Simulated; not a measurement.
Te2Ru3C9O9⁺, that is Ru3(CO)9Te2 with one electron fewer. The state is a doublet with charge 1. Geometry PBE-D4/def2-SVP.

Cartesian coordinates in Å:
```
Ru 0.641 1.304 -0.608
C 0.209 2.965 0.202
O -0.056 3.978 0.689
C 0.153 1.792 -2.376
O -0.145 2.095 -3.450
C 2.470 1.778 -0.863
O 3.561 2.112 -1.038
Ru -0.311 -1.426 -1.355
C -1.041 -3.053 -0.762
O -1.483 -4.041 -0.361
C -1.518 -1.282 -2.832
O -2.232 -1.216 -3.734
C 1.032 -2.249 -2.442
O 1.825 -2.743 -3.117
Ru -0.237 0.089 1.976
C 1.161 0.351 3.257
O 1.987 0.527 4.040
C -0.953 -1.418 2.841
O -1.388 -2.363 3.340
C -1.394 1.312 2.883
O -2.079 2.044 3.453
Te 1.692 -0.965 0.401
Te -1.895 0.410 -0.144
```

In the def2 sets Ru, Te take a core potential; there is no spin–orbit coupling. Single mean-field runs in def2-TZVP are fitted with def2-universal-jkfit.

Estimate the α-spin orbital energies around the gap (eV) with PBE-D4/def2-TZVP, PBE0-D4/def2-TZVP.


| orbital | PBE-D4/def2-TZVP | PBE0-D4/def2-TZVP |
| --- | --- | --- |
| HOMO−5 | -10.85 | -11.86 |
| HOMO−4 | -10.80 | -11.71 |
| HOMO−3 | -10.48 | -11.49 |
| HOMO−2 | -10.39 | -11.34 |
| HOMO−1 | -10.28 | -11.28 |
| HOMO | -9.32 | -10.17 |
| LUMO | -7.69 | -7.07 |
| LUMO+1 | -7.13 | -6.42 |
| LUMO+2 | -6.93 | -6.09 |
| LUMO+3 | -6.31 | -5.41 |
| LUMO+4 | -6.24 | -5.39 |
| LUMO+5 | -5.86 | -4.91 |
| β HOMO | -10.16 | -11.02 |
| β LUMO | -9.03 | -8.34 |

Wall time of the runs with 23 atoms in the input: PBE-D4/def2-TZVP single point, 8 s; PBE0-D4/def2-TZVP single point, 9.5 s. They ran on one NVIDIA H100 GPU, with 2 threads of AMD EPYC 7R13. This isn't a like-for-like benchmark. The hosts and some GPUs were shared, so the times are rough. The program was a development build.
